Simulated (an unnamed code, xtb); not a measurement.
One start relaxed at several levels (xtb for GFN2-xTB, else the unnamed code in def2-TZVP; the unnamed code runs unrestricted): [Ti(OH)4]+, reference geometry (rough parent molecule geometry).

```xyz
9

Ti     0.0720    -0.0288    -0.0666
O     -0.0515     0.2272    -1.7662
H     -0.3244     0.8647    -2.4281
O      0.4229     1.4337     0.7825
H     -0.1503     1.9792     1.3294
O     -1.4578    -0.5974     0.5406
H     -1.7970    -1.4864     0.3957
O      1.2747    -1.2322     0.2988
H      2.0114    -1.1600     0.9138
```
Charge +1, spin multiplicity 2.

Bonds are judged by distance (1.2 times the sum of covalent radii, 1.32 for bridging hydrogen, 1.5 where pieces are held stiffly; atoms across a flat four-ring of two O, N, S or halogen bridges, and doubly bridged s-block atoms, are not joined).

The multiplicity alone is fixed; the levels may sit in different spatial states.

```
level     first stationary point  lowering from it (kcal/mol)                                                   final structure  point group  O–Ti bonds (Å)   O–H bonds (Å)  lowest mode (cm⁻¹)  rough cost (core-s, shared machine)
--------  ----------------------  ---------------------------  ----------------------------------------------------------------  -----------  --------------  --------------  ------------------  -----------------------------------
GFN2-xTB                 minimum                          0.0                                           same bonds, tetrahedral           Td           1.719           0.965                 129                                    -
PBE                      minimum                          0.0  same bonds, four-coordinate with largest angles of 119° and 116°           C2  1.748 to 1.902  0.974 to 0.984                 134                                  700
PBE0                     minimum                          0.0  same bonds, four-coordinate with largest angles of 119° and 116°           C2      (withheld)      (withheld)          (withheld)                                 1000
```

**Question.** Estimate the withheld PBE0 entries.

**Answer.** 
- PBE0, O–Ti bonds (Å): 1.726 to 1.885
- PBE0, O–H bonds (Å): 0.963 to 0.972
- PBE0, lowest mode (cm⁻¹): 139

The multiplicity was held at 2; other spin states were not compared, and one may lie lower.
GFN2-xTB: This xTB method has no spin polarisation; the multiplicity only sets the occupations.
PBE: At the end point <S²> = 0.76.
PBE0: At the end point <S²> = 0.78.
